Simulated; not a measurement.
Values are calculated unless marked as measured or tabulated.
All-electron atom: Cn in [Rn] 5f14 6d10 7s1 7p1 (a chosen configuration; the ground configuration is not known).

Level of theory: scalar-relativistic Kohn-Sham, SCAN, spin-polarised, spherical densities, finite nucleus; open shells are filled with parallel spins first (spin-orbit coupling, left out, can overturn this in heavy ions); meta-GGA in the generalised Kohn-Sham scheme; Fermi nuclear charge, rms radius 6.07 fm (estimated from 0.836 A^(1/3) + 0.57 fm) (a radial shooting solver on a logarithmic mesh with Libxc functionals).

Energy parts (Ry):
total: -93831.6621
kinetic: 124173.7927
electron-nucleus: -250061.3812
Hartree: 33422.8593
exchange-correlation: -1366.9329

Orbitals (lengths in bohr, moments of r in powers of bohr; r(max) is where P^2 peaks):
| orbital | occ. | eigenvalue (Ry) | r(max) | <1/r> | <r^2> |
|---|---|---|---|---|---|
| 1s up | 1 | -14136.16 | 0.005268 | 187.1 | 0.0001406 |
| 1s down | 1 | -14136.16 | 0.005268 | 187.1 | 0.0001406 |
| 2s up | 1 | -2880.892 | 0.03428 | 44.21 | 0.002042 |
| 2s down | 1 | -2880.892 | 0.03428 | 44.21 | 0.002042 |
| 2p up | 3 | -2164.232 | 0.03183 | 31.39 | 0.002130 |
| 2p down | 3 | -2164.231 | 0.03183 | 31.39 | 0.002130 |
| 3s up | 1 | -773.1424 | 0.09926 | 15.74 | 0.01330 |
| 3s down | 1 | -773.1417 | 0.09926 | 15.74 | 0.01330 |
| 3p up | 3 | -581.5682 | 0.1078 | 12.29 | 0.01600 |
| 3p down | 3 | -581.5677 | 0.1078 | 12.29 | 0.01600 |
| 3d up | 5 | -464.8745 | 0.08954 | 11.04 | 0.01370 |
| 3d down | 5 | -464.8738 | 0.08954 | 11.04 | 0.01370 |
| 4s up | 1 | -221.2120 | 0.2203 | 6.867 | 0.05945 |
| 4s down | 1 | -221.2116 | 0.2203 | 6.867 | 0.05945 |
| 4p up | 3 | -159.1595 | 0.2464 | 5.589 | 0.07526 |
| 4p down | 3 | -159.1588 | 0.2464 | 5.589 | 0.07526 |
| 4d up | 5 | -114.5702 | 0.2493 | 4.993 | 0.08135 |
| 4d down | 5 | -114.5690 | 0.2493 | 4.993 | 0.08135 |
| 4f up | 7 | -73.26388 | 0.2105 | 4.627 | 0.07367 |
| 4f down | 7 | -73.26242 | 0.2105 | 4.627 | 0.07367 |
| 5s up | 1 | -57.18677 | 0.4394 | 3.240 | 0.2303 |
| 5s down | 1 | -57.19100 | 0.4394 | 3.239 | 0.2303 |
| 5p up | 3 | -36.65489 | 0.5037 | 2.656 | 0.3079 |
| 5p down | 3 | -36.65997 | 0.5037 | 2.656 | 0.3080 |
| 5d up | 5 | -20.39637 | 0.5531 | 2.272 | 0.3951 |
| 5d down | 5 | -20.39857 | 0.5531 | 2.272 | 0.3952 |
| 5f up | 7 | -5.54802 | 0.6113 | 1.831 | 0.5843 |
| 5f down | 7 | -5.54452 | 0.6111 | 1.831 | 0.5849 |
| 6s up | 1 | -10.08341 | 0.8742 | 1.469 | 0.9645 |
| 6s down | 1 | -10.11517 | 0.8746 | 1.465 | 0.9699 |
| 6p up | 3 | -4.67249 | 1.062 | 1.120 | 1.532 |
| 6p down | 3 | -4.72174 | 1.064 | 1.119 | 1.533 |
| 6d up | 5 | -0.78664 | 1.391 | 0.7451 | 3.554 |
| 6d down | 5 | -0.77568 | 1.372 | 0.7631 | 3.336 |
| 7s up | 1 | -0.86517 | 2.076 | 0.5182 | 6.837 |
| 7p up | 1 | -0.18822 | 3.129 | 0.3149 | 18.27 |

The highest occupied level is 7p up at -2.561 eV. The electron density at the nucleus is 4.052e+07 e/bohr^3 (large components only). Summed over all electrons, <r^2> = 87.83 bohr^2, which gives a Langevin (diamagnetic) susceptibility term of -69.6 x 10^-6 cm^3/mol. The spin density at the nucleus is 1817 e/bohr^3 (1s 5, 2s 3, 3s 4, 4s 2, 5s 12, 6s 88, 7s 1702). The density falls to 0.001 e/bohr^3 at r = 4.64 bohr.

Empty levels of this run are not shown, since the potential may be unsettled where no density lies.

The run behind this took 0.45 s (wall time) on one thread (processor not recorded).
